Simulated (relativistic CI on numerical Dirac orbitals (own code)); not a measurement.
# Cm⁷⁷⁺: sensitivity of the levels to the model

Base calculation: Dirac-Coulomb-Breit CI, orbitals from a KLI potential per configuration, model QED (radiative potential, 1s self-energy scaled to tabulated hydrogen-like ionisation energies), unscaled Slater integrals.

Configurations in the expansion (outside the closed core [Ne]): 3s²3p⁶3d, 3s²3p⁵3d², 3s3p⁶3d², 3s²3p⁶4s, 3s²3p⁶4p, 3s²3p⁶4d, 3s²3p⁵3d4s, 3s²3p⁶4f, 3s²3p⁵3d4p, 3p⁶3d³, 3p⁵3d⁴, 3p⁵3d³4s. Double excitations out of closed p, d and f shells are left out; levels of such configurations are missing from the list, as are those of other unlisted configurations, and high levels can miss mixing partners. These lack a partner that the ground configuration has and come out too high: 3s²3p⁵3d4p.

Variants: (1) QED terms removed. Shifts of the energy above 3s²3p⁶3d ²D3/2, in eV, for the lowest level and the first level of each name with at least 55 % of one term (blank where a level changes its place among those of its configuration and J or its character, or is not in the variant):

| Level | Base | Δ(1) |
| --- | --- | --- |
| 3s²3p⁶3d ²D3/2 | 0.00 | 0.00 |
| 3s²3p⁶3d ²D5/2 | 259.03 | -0.57 |
| 3s²3p⁵3d² ⁴D°1/2 | 364.87 | +2.84 |
| 3s²3p⁵3d² ⁴G°9/2 | 612.87 | +2.29 |
| 3s²3p⁵3d² ²H°11/2 | 627.55 | +2.29 |
| 3s²3p⁵3d² ²G°9/2 | 652.87 | +2.29 |
| 3s²3p⁵3d² ²F°5/2 | 688.65 | +2.30 |
| 3s²3p⁵3d² ²P°1/2 | 696.69 | +2.30 |
| 3s²3p⁵3d² ⁴G°11/2 | 870.34 | +1.74 |
| 3s²3p⁵3d² ²H°9/2 | 1883.03 | +2.10 |
| 3s3p⁶3d² ⁴F3/2 | 1954.19 | +14.04 |
| 3s3p⁶3d² ⁴F7/2 | 2208.25 | +13.48 |
| 3s3p⁶3d² ⁴P3/2 | 2223.37 | +13.49 |
| 3s3p⁶3d² ²G9/2 | 2231.01 | +13.48 |

At this charge energies of transitions that change n are usually good to better than 1 %, and those within a shell (Δn = 0) to a few per cent.

Ionisation energy from the two ground configurations alone: base 10216.8 eV. The NIST ASD value (theoretical) is 10220 eV.

LS names give the leading component of a level, which can be under half, so a name can repeat, a term be missing and a line seem to break the LS rules.

Cost: of two timed runs behind this, the shorter took 0.29 s of wall time and the longer 0.43 s, on one thread of Arm Neoverse V2. The hosts were shared with other jobs, which can slow a run.
